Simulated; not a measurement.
Born–Oppenheimer molecular dynamics of C$_{2}$H$_{8}$N$_{2}$Si (13 atoms, charge 0, multiplicity 1). It starts from a relaxed structure.

Theory: UKS PBE-D4/STO-3G.

```
ensemble        : NVT, Langevin thermostat
time step       : 1 fs
steps asked     : 250
set temperature : 1500 K
friction        : 0.05 /fs
seed            : 281960
```

Frames 5 fs apart, positions in Å.

Velocities at 120.0 fs (Å/ps):

```
C -12.23 1.03 -12.69
Si 0.78 7.55 -1.59
N -8.96 0.03 5.08
C 6.60 15.08 -10.89
N 6.60 3.73 5.09
H -1.96 46.98 -38.67
H 29.00 0.86 33.52
H 25.19 20.81 -37.71
H -8.95 27.97 -43.04
H 11.05 -11.50 -49.66
H -24.63 38.87 -62.84
H 99.20 56.64 24.17
H 31.66 -77.62 63.70
```

```xyz
13
Properties=species:S:1:pos:R:3 time_fs=120.0 energy_less_start_eV=1.888 T=1773
C -2.241 -0.179 -0.498
Si -0.278 0.165 -0.467
N 0.810 -0.983 0.364
C 0.738 0.270 1.107
N 1.992 0.925 1.313
H -2.698 0.620 -1.213
H -2.304 -1.258 -0.559
H -2.419 0.128 0.594
H 0.528 0.416 -1.545
H 0.477 -1.733 1.163
H 0.092 0.231 2.013
H 2.804 0.998 0.696
H 2.137 1.694 2.044
13
Properties=species:S:1:pos:R:3 time_fs=125.0 energy_less_start_eV=2.225 T=1637
C -2.284 -0.126 -0.556
Si -0.289 0.193 -0.476
N 0.785 -0.993 0.383
C 0.742 0.384 1.064
N 2.052 0.945 1.314
H -2.664 0.606 -1.198
H -2.346 -1.280 -0.575
H -2.543 0.179 0.416
H 0.527 0.637 -1.828
H 0.419 -1.843 0.843
H -0.005 0.577 1.872
H 2.975 1.041 0.787
H 2.085 1.290 2.325
13
Properties=species:S:1:pos:R:3 time_fs=130.0 energy_less_start_eV=2.427 T=1873
C -2.265 -0.049 -0.525
Si -0.302 0.185 -0.510
N 0.761 -0.982 0.358
C 0.735 0.462 0.977
N 2.131 0.990 1.358
H -2.901 0.651 -1.304
H -2.535 -1.116 -0.884
H -2.788 0.249 0.468
H 0.419 0.754 -1.730
H 0.443 -1.999 0.908
H 0.134 0.838 1.901
H 3.034 0.928 0.794
H 2.058 0.813 2.417
13
Properties=species:S:1:pos:R:3 time_fs=135.0 energy_less_start_eV=2.574 T=1465
C -2.312 0.036 -0.510
Si -0.317 0.140 -0.547
N 0.734 -0.975 0.346
C 0.775 0.473 0.929
N 2.182 1.069 1.433
H -2.894 0.521 -1.225
H -2.655 -0.814 -1.050
H -2.845 0.128 0.404
H 0.159 0.763 -1.642
H 0.371 -1.713 0.981
H 0.297 0.890 1.846
H 3.038 0.604 0.938
H 2.353 0.419 2.390
13
Properties=species:S:1:pos:R:3 time_fs=140.0 energy_less_start_eV=2.655 T=1159
C -2.334 0.097 -0.547
Si -0.377 0.081 -0.572
N 0.711 -0.951 0.350
C 0.818 0.501 0.944
N 2.224 1.087 1.448
H -2.831 0.890 -1.359
H -2.713 -0.947 -1.024
H -2.860 -0.029 0.478
H 0.098 0.811 -1.971
H 0.083 -1.681 0.977
H 0.236 0.722 1.862
H 2.972 0.538 0.819
H 2.523 0.217 2.131
13
Properties=species:S:1:pos:R:3 time_fs=145.0 energy_less_start_eV=1.996 T=1783
C -2.391 0.106 -0.584
Si -0.429 0.049 -0.601
N 0.681 -0.977 0.327
C 0.797 0.540 0.915
N 2.246 1.040 1.447
H -2.503 1.085 -1.177
H -2.596 -0.771 -1.053
H -2.656 0.016 0.467
H -0.043 0.377 -1.963
H -0.049 -1.423 0.944
H 0.073 0.403 1.815
H 2.786 0.704 0.563
H 2.449 0.232 2.082
13
Properties=species:S:1:pos:R:3 time_fs=150.0 energy_less_start_eV=2.279 T=1696
C -2.384 0.136 -0.602
Si -0.454 0.018 -0.633
N 0.688 -1.039 0.311
C 0.721 0.550 0.866
N 2.243 0.979 1.385
H -2.424 1.195 -0.944
H -2.721 -0.716 -1.476
H -2.685 0.103 0.435
H -0.056 -0.032 -2.024
H -0.028 -1.369 1.085
H 0.131 0.414 1.744
H 2.672 0.623 0.491
H 2.448 0.176 2.143
13
Properties=species:S:1:pos:R:3 time_fs=155.0 energy_less_start_eV=2.509 T=1920
C -2.288 0.160 -0.654
Si -0.456 0.002 -0.684
N 0.694 -1.093 0.332
C 0.719 0.583 0.806
N 2.180 0.916 1.342
H -2.655 1.247 -0.936
H -2.903 -0.280 -1.519
H -2.908 0.091 0.339
H 0.036 -0.272 -2.110
H -0.080 -1.198 1.139
H 0.149 0.577 1.813
H 2.673 0.407 0.500
H 2.465 0.265 2.133
13
Properties=species:S:1:pos:R:3 time_fs=160.0 energy_less_start_eV=2.242 T=2043
C -2.262 0.227 -0.652
Si -0.453 -0.017 -0.709
N 0.694 -1.075 0.357
C 0.692 0.571 0.782
N 2.114 0.903 1.207
H -2.619 1.226 -0.873
H -3.032 -0.171 -1.404
H -2.876 -0.111 0.123
H 0.146 -0.261 -2.041
H -0.090 -1.284 1.196
H 0.065 0.614 1.636
H 2.821 0.278 0.654
H 2.185 0.275 2.131
13
Properties=species:S:1:pos:R:3 time_fs=165.0 energy_less_start_eV=1.842 T=1837
C -2.325 0.310 -0.668
Si -0.441 -0.016 -0.718
N 0.624 -1.039 0.415
C 0.656 0.497 0.733
N 2.113 0.937 1.087
H -2.492 1.420 -0.697
H -2.839 -0.306 -1.546
H -2.744 -0.312 0.223
H 0.294 -0.107 -1.979
H 0.136 -1.654 1.255
H -0.107 0.556 1.665
H 2.822 0.208 0.769
H 1.845 0.504 2.062
13
Properties=species:S:1:pos:R:3 time_fs=170.0 energy_less_start_eV=1.937 T=1806
C -2.368 0.369 -0.673
Si -0.401 -0.010 -0.714
N 0.520 -1.030 0.465
C 0.608 0.444 0.718
N 2.096 0.950 1.024
H -2.385 1.430 -0.447
H -2.529 -0.095 -1.611
H -2.534 -0.124 0.249
H 0.243 0.033 -2.051
H 0.301 -1.747 1.255
H -0.015 0.624 1.565
H 2.666 0.103 0.543
H 2.011 0.767 2.130
13
Properties=species:S:1:pos:R:3 time_fs=175.0 energy_less_start_eV=1.937 T=1684
C -2.286 0.439 -0.628
Si -0.368 0.005 -0.714
N 0.446 -1.023 0.500
C 0.602 0.430 0.756
N 2.058 0.953 0.981
H -2.432 1.597 -0.658
H -2.625 0.085 -1.687
H -2.617 -0.104 0.331
H 0.005 0.014 -2.187
H 0.394 -1.764 1.374
H -0.070 0.867 1.605
H 2.459 0.183 0.479
H 2.531 0.938 1.938
```

Of the whole run (250 fs, mean temperature of the second half 1463 K): A run of 0.25 ps of so small a system gives no equilibrium averages. Limits of this set-up: minimal basis.

Time of the run: 6.9 min on 1 thread of AMD EPYC 9R45 96-Core Processor (Zen 5), on a shared host, peak memory 0.14 GiB.
